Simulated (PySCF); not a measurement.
Gas-phase equilibrium of 1 mol NF3, 0.59 mol H2O at 600 K and 0.0100 bar, among 26 species (NH, O2, F2, N2, O, NO, F, HO2, HOF, H2O, H, FO, H2O2, O3, HF, H2, N2H2, NH2OH, N, N2O, NH3, F2O, NO2, NF3, NH2, OH). Only gases are allowed; each row takes one source of thermochemistry for all species, and Cantera finds the minimum.

Energies from PySCF, thermal terms from the rigid-rotor harmonic-oscillator model, ideal gas at 1 bar. Table values come from the NASA 1993 polynomials. After a fit of one offset per element over all species, the range-separated, M06-2X, PBE0/def2-QZVP and CCSD(T)/def2-TZVPP enthalpies, where run, lie to one side of the table for NF3 (-20 kJ/mol): a fault of the table's entry, another state or a shared error of the levels is possible; this was not checked at source. † marks an energy on the PBE0/def2-TZVP geometry and frequencies; other levels use their own. 6-31G* has spherical d functions here. Open shells (unrestricted) among the columns below: O2 (multiplicity 3), F (multiplicity 2, electronic degeneracy 6), NO2 (multiplicity 2); the rest are closed-shell singlets. Spin-orbit splitting is ignored; it lowers the true energy and changes the entropy of F. B3LYP is the form with VWN-RPA correlation. The harmonic model lacks anharmonicity and excited electronic states, which grow with temperature; levels with a mode under 35 cm⁻¹ are left out.

Molecules larger than those listed are left out. Also missing: (HF)n, which can matter at low temperature or high pressure. Table species left out: FO2, HNO, HNO2, HNO3, H2F2, H3F3, H4F4, NF, NF2, NO3, N2H4.

With table thermochemistry: HF 0.51, NF3 0.24, O2 0.13, N2 0.095, NO2 2.5e-9, F2 0.031, F 0.00025, N2O <1e-12.

How far does the composition move with the other sources (B3LYP/6-31G*, BLYP/def2-TZVP†, PBE0/def2-QZVP†, PBE0/def2-SVP†, PBE0/def2-TZVP, LDA/def2-TZVP†)?


```csv
thermochemistry,x HF,x NF3,x O2,x N2,x NO2,x F2,x F,x N2O
table,0.51,0.24,0.13,0.095,2.5e-9,0.031,0.00025,<1e-12
B3LYP/6-31G*,0.52,0.27,0.13,0.087,1.2e-8,0.00065,1.2e-5,<1e-12
BLYP/def2-TZVP†,0.51,0.26,0.13,0.089,3.7e-7,0.011,3.5e-6,8.5e-12
PBE0/def2-QZVP†,0.52,0.27,0.13,0.086,8.8e-8,4.8e-5,5.8e-5,6.0e-12
PBE0/def2-SVP†,0.52,0.27,0.13,0.086,5.0e-7,4.3e-5,3.4e-5,4.1e-11
PBE0/def2-TZVP,0.52,0.27,0.13,0.086,7.4e-8,7.5e-5,6.4e-5,5.2e-12
LDA/def2-TZVP†,0.54,0.28,0.045,0.045,0.090,5.1e-9,<1e-12,1.2e-5
```
The most sensitive of these is F: it spans a factor of 10^8.4 over these rows; at this temperature one factor of ten is RT ln 10 = 11 kJ/mol.
